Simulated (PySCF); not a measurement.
C7H7, charge +1, singlet, at a GFN2-xTB geometry (a state made from the parent by changing its charge). Base run: SVWN5/STO-3G run with PySCF.

Geometry (Å):
```xyz
14

C      1.0078    -0.5072     0.6496
C      1.5746    -0.2079    -0.4443
C      0.2862     0.6707    -0.7947
C     -0.8607    -0.3033    -1.0962
C     -1.2069    -0.8919     0.0357
C     -0.3249    -0.2803     1.1466
C     -0.2236     1.1791     0.5981
H      2.4556    -0.3411    -1.0282
H      0.5578     1.4193    -1.5353
H     -1.2827    -0.4142    -2.0766
H     -1.9563    -1.6329     0.2291
H     -0.5803    -0.4656     2.1808
H      0.4856     1.8112     1.1298
H     -1.1943     1.6683     0.5330
```
Charge +1, spin multiplicity 1.
All else is at PySCF's defaults.

Variants of this job, named by their change:

| change | E (Eh) | HOMO (eV) | HOMO-LUMO gap (eV) | core-seconds (rough) | outcome |
|---|---|---|---|---|---|
| base | -264.74409 | -10.23 | 0.97 | 4 | converged |
| functional = bhandhlyp | -267.07991 | -12.43 | 5.83 | 8 | converged |
| functional = b97m_v | - | - | - | - | cut at the time limit |
| functional = lc_wpbe | ? | ? | ? | 20 | converged |
| functional = m06l | -267.13875 | -10.58 | 1.55 | 10 | converged |
| functional = hf | ? | ? | ? | 0.6 | converged |
| functional = tpss | -267.34975 | -10.39 | 1.27 | 9 | converged |
| functional = o3lyp | -267.21103 | -10.83 | 2.14 | 8 | converged |
| functional = b97-1 | ? | ? | ? | 5 | converged |
| functional = tpssh | -267.32691 | -10.83 | 2.16 | 10 | converged |
| functional = blyp; dispersion = d4 | -267.09759 | -10.12 | 1.07 | 8 | converged |
| functional = wb97x_v | - | - | - | - | cut at the time limit |
| functional = wb97x | -267.21207 | -13.86 | 8.18 | 20 | converged |

Some entries are withheld; supply them.


- functional = lc_wpbe, E (Eh): -267.06541
- functional = lc_wpbe, HOMO (eV): -14.34
- functional = lc_wpbe, HOMO-LUMO gap (eV): 8.59
- functional = hf, E (Eh): -265.50821
- functional = hf, HOMO (eV): -13.88
- functional = hf, HOMO-LUMO gap (eV): 11.00
- functional = b97-1, E (Eh): -267.18214
- functional = b97-1, HOMO (eV): -11.15
- functional = b97-1, HOMO-LUMO gap (eV): 3.03

Totals shift with the method and basis; they matter in differences.
